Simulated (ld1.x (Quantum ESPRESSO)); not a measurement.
**Varying the TM potential for neptunium**

Base potential:

neptunium, norm-conserving Troullier–Martins (Kleinman–Bylander form), made with ld1.x (Quantum ESPRESSO) 7.5 (PBE, fully relativistic). Core [Xe] 4f14 5d10 6s2, reference 5f4 6p6 6d1 7s2 7p0. Waves: 7s (bound): rc 2.55 bohr; 6d (bound): rc 2.80 bohr; 5f (bound): rc 1.55 bohr; 6p (bound): rc 1.80 bohr. Local part: the p channel. Core correction: a·sin(br)/r model core inside 1.50 bohr.

Open shells are filled in proportion to 2j + 1 (rel_dist='average').

All-electron outer shells of the reference configuration (PBE, scalar-relativistic, ld1.x):

```
shell  level (eV)  outermost node (bohr)  outermost maximum (bohr)
   5d     -104.66                   0.42                      0.78
   6s      -49.96                   0.76                      1.32
   6p      -23.99                   0.87                      1.58
   7s       -4.30                   1.71                      3.42
   5f       -4.27                   0.43                      1.02
   6d       -2.26                   1.05                      2.35
   7p       -1.14                   2.17                      4.92
```

Cutoffs, loose and tight: the cutoffs (Ry, on a coarse ladder) from which the occupation-weighted sum of valence levels, in a spherical-Bessel basis at the reference potential, stays within 10 and 1 mRy of its value at 400 Ry. They do not see the model core or the augmentation charge, which bear on the density cutoff. Test errors are all-electron minus pseudo excitation energies from the reference, over the configurations 5f4 6p6 6d1 7s1 7p0; 5f4 6p6 6d1 7s0 7p0; 5f4 6p6 6d0 7s0 7p0; 5f4 6p6 6d1.5 7s1.5 7p0; 5f3 6p6 6d2 7s1 7p0; 5f5 6p6 6d0 7s1 7p0; 5f3 6p6 6d1 7s2 7p0. A dash means not determined; rows that change the core or the reference have their own tests. The largest error is taken over the tests solved by every variant that gives reliable tests at all: 5f3 6p6 6d1 7s2 7p0; 5f3 6p6 6d2 7s1 7p0; 5f4 6p6 6d0 7s0 7p0; 5f4 6p6 6d1 7s0 7p0; 5f4 6p6 6d1.5 7s1.5 7p0; 5f5 6p6 6d0 7s1 7p0.

A true bound ghost makes a file unfit for plane-wave use even where its test errors are small: the radial tests pick states by their node count and pass the ghost by.

Cutoffs are not given where the Bessel-basis levels miss the radial ones by over 6 mRy, ghosts where they miss by over 20 mRy; a channel whose overlap is not positive is not tested.

```csv
change,outcome,bound ghosts,largest test error (meV)
base,"generated, misses its reference levels by 6.92 eV",not determined,+894
wave 5f (bound): rc 1.55 bohr becomes 5f (bound): rc 1.00 bohr,"generated, misses its reference levels by 6.92 eV",not determined,+898
wave 5f (bound): rc 1.55 bohr becomes 5f (bound): rc 1.30 bohr,"generated, misses its reference levels by 6.92 eV",not determined,+894
wave 5f (bound): rc 1.55 bohr becomes 5f (bound): rc 1.42 bohr,"generated, misses its reference levels by 6.92 eV",not determined,+894
wave 5f (bound): rc 1.55 bohr becomes 5f (bound): rc 1.58 bohr,"generated, misses its reference levels by 6.92 eV",not determined,+895
wave 5f (bound): rc 1.55 bohr becomes 5f (bound): rc 1.72 bohr,"generated, misses its reference levels by 6.92 eV",not determined,+896
wave 5f (bound): rc 1.55 bohr becomes 5f (bound): rc 1.84 bohr,"generated, misses its reference levels by 6.92 eV",not determined,+898
wave 5f (bound): rc 1.55 bohr becomes 5f (bound): rc 2.04 bohr,"generated, misses its reference levels by 6.92 eV",not determined,+902
wave 5f (bound): rc 1.55 bohr becomes 5f (bound): rc 2.20 bohr,"generated, misses its reference levels by 6.92 eV",not determined,+907
wave 5f (bound): rc 1.55 bohr becomes 5f (bound): rc 2.32 bohr,"generated, misses its reference levels by 6.92 eV",not determined,+911
```

Task: What comes out with this change to the base: wave 5f (bound): rc 1.55 bohr becomes 5f (bound): rc 1.20 bohr?

Result: outcome: generated, misses its reference levels by 6.92 eV; bound ghosts: s; largest test error (meV): +895.

Reading the sweep of the f radius (base included, trends over the rows without a ghost): Bound ghosts are found at 1.2 bohr. Every judged row has one, so this setting neither creates nor removes them.

Time and hardware: 11 timed runs behind this took 2.5 to 3.6 s of wall time each (median 2.5 s), on one thread (processor not recorded).
